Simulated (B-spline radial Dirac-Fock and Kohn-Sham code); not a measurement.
Model: relativistic Hartree-Fock (Dirac-Fock) wave functions, averaged over the configuration. Program: a radial B-spline solver.

**Question.** This computed X-ray form factor belongs to an atom or ion in its tabulated ground configuration. Which?

```tsv
sin θ/λ (Å⁻¹)	f₀
0.06	13.998
0.14	13.989
0.18	13.982
0.35	13.932
0.44	13.893
0.56	13.827
0.89	13.570
1.12	13.332
4.48	8.087
```

**Answer.** Bh⁹³⁺, with 14 electrons in [Ne] 3s2 3p2. f₀ tends to the number of electrons as s goes to zero, which the first rows give only roughly, and the rate of fall reflects the nuclear charge, 107.
